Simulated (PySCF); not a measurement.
Choosing a molecule for a target property.

All species are isolated and taken at one optimised geometry, non-relativistic unless stated. Electronic properties by PySCF.

The conformers computed, where there is a choice (atom-mapped SMILES and torsion angles):
- `[SiH3:1][N:2]([SiH3:3])[c:4]1[cH:5][cH:6][cH:7][cH:8][cH:9]1`: Si1–N2–C4–C5 -35°
- `[CH:1]#[C:2][CH2:3][NH:4][Si@H:5]([CH3:6])[C:7]([F:8])([F:9])[F:10]`: C2–C3–N4–Si5 88°, C3–N4–Si5–C6 169°, N4–Si5–C7–F8 49°
- `[CH3:1][CH2:2][C@@H:3]([CH3:4])[Si@@H:5]([O:6][CH3:7])[S:8][CH3:9]`: C1–C2–C3–C4 64°, C2–C3–Si5–O6 -178°, C3–Si5–O6–C7 -61°, C3–Si5–S8–C9 -167°
- `[CH3:1][C:2]#[C:3][Si@@:4]([CH3:5])([NH2:6])[C:7]([F:8])([F:9])[F:10]`: C3–Si4–C7–F8 173°, H–N6–Si4–C3 -75°, H–N6–Si4–C3 70°
- `[CH:1]#[C:2][CH2:3][NH:4][SiH2:5][C:6]([F:7])([F:8])[CH2:9][F:10]`: C2–C3–N4–Si5 -87°, C3–N4–Si5–C6 179°, N4–Si5–C6–F7 -75°, Si5–C6–C9–F10 22°
- `[SiH3:1]/[CH:2]=[CH:3]/[SiH2:4][n:5]1[cH:6][cH:7][cH:8][cH:9]1`: C2–C3–Si4–N5 -124°, C3–Si4–N5–C6 -158°
- `[CH3:1][SiH2:2][n:3]1[cH:4][cH:5][c:6]([C:7]([F:8])([F:9])[F:10])[cH:11]1`: C1–Si2–N3–C4 179°, C5–C6–C7–F8 -48°

(1) Wanted: HOMO energy between -7.5 eV and -6.5 eV (PBE0/pcSseg-1) and dipole moment below 1 D (PBE0/pcSseg-1), at GFN2-xTB geometries. Which candidate meets both?
A. `CC[C@@H](C)[Si@@H](OC)SC`
B. `[SiH3]N([SiH3])c1ccccc1`
C. `C#CCN[Si@H](C)C(F)(F)F`
D. `C(CN[SiH2]C(F)(CF)F)#C`
E. `CC#C[Si@@](C)(N)C(F)(F)F`
F. `[SiH3]/C=C/[SiH2]N1C=CC=C1`

(2) Wanted: smallest rotational constant between 0.5 GHz and 0.6 GHz (GFN2-xTB) and HOMO–LUMO gap above 5.4 eV (PBE0/pcSseg-1), at GFN2-xTB geometries. Which candidate meets both?
A. `[SiH3]N(c1ccccc1)[SiH3]`
B. `C#CC(=C)C#Cc1ccncc1`
C. `C[SiH2]n1ccc(C(F)(F)F)c1`
D. `CC[C@@H](C)[Si@@H](OC)SC`

Results:

(1) D. Computed values:
```csv
species,HOMO energy,dipole moment
CC#C[Si@@](C)(N)C(F)(F)F,-7.64 eV,4.08 D
C#CCN[Si@H](C)C(F)(F)F,-7.45 eV,3.30 D
C(CN[SiH2]C(F)(CF)F)#C,-7.27 eV,0.70 D
CC[C@@H](C)[Si@@H](OC)SC,-6.60 eV,2.40 D
[SiH3]N([SiH3])c1ccccc1,-6.32 eV,0.22 D
[SiH3]/C=C/[SiH2]N1C=CC=C1,-6.16 eV,1.82 D
```

(2) D. Computed values:
```
                 species  smallest rotational constant  HOMO–LUMO gap
     C#CC(=C)C#Cc1ccncc1                     0.345 GHz        4.80 eV
C[SiH2]n1ccc(C(F)(F)F)c1                     0.426 GHz        7.01 eV
CC[C@@H](C)[Si@@H](OC)SC                     0.570 GHz        7.26 eV
 [SiH3]N(c1ccccc1)[SiH3]                     0.634 GHz        6.05 eV
```

Timing: 8 timed runs behind this (PBE0/pcSseg-1 NMR shielding; inputs of 18 to 25 atoms) took 48 to 96 s of wall time each (median 76 s), on one thread of various Arm Neoverse and Intel Xeon processors (where recorded). Some hosts were shared with other jobs.
